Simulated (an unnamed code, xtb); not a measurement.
Final energies of [C3H11OSi]+ (drawn as C[Si](C)(C)[OH2+]), multiplicity 1 in kcal/mol relative to the start "bond O5-H15 stretched by 0.9 A", each level at its own relaxed geometry (xtb for GFN2-xTB, else the unnamed code in def2-TZVP; the unnamed code runs restricted). A star marks a level that ends at another structure (bonds, symmetry or shape) than PBE0. These are local relaxations, not a global search.

The structure taken as zero, at PBE0/def2-TZVP:

```xyz
16

C     -0.0314     1.5233    -1.0470
Si     0.0690    -0.0292    -0.0619
C     -0.6209    -1.5381    -0.8579
C      1.5799    -0.2367     0.9676
O     -1.2065     0.2165     1.2993
H      0.6879     1.4616    -1.8707
H      0.2283     2.4072    -0.4597
H     -1.0180     1.6713    -1.4926
H     -0.6779    -2.3807    -0.1655
H      0.0429    -1.8320    -1.6778
H     -1.6068    -1.3682    -1.2987
H      1.5044    -1.0905     1.6444
H      2.4302    -0.4200     0.3022
H      1.8219     0.6592     1.5454
H     -1.0464     0.8100     2.0465
H     -2.1559     0.1469     1.1261
```
Charge +1, spin multiplicity 1.

| start | ends at PBE0 as | GFN2-xTB | PBE | PBE0 |
|---|---|---|---|---|
| positions of Si2 and O5 exchanged | C[SiH2][O+](C)C (Cs) | -4.0* | 41.5 | 42.0 |
| positions of Si2 and C4 exchanged | CC(C)([OH2+])[SiH3] (C1) | 26.5 | 67.6 | 69.4 |
| bond O5-H15 stretched by 0.9 A | same bonds (Cs) | 0.0 | 0.0 | 0.0 |

* positions of Si2 and O5 exchanged, GFN2-xTB: C[SiH2][O+](C)C (C1); against PBE0: O–Si 1.85 against 1.80 Å; C–Si 1.88 against 1.84 Å; C–O–Si–C torsions 48/164° against 79°.
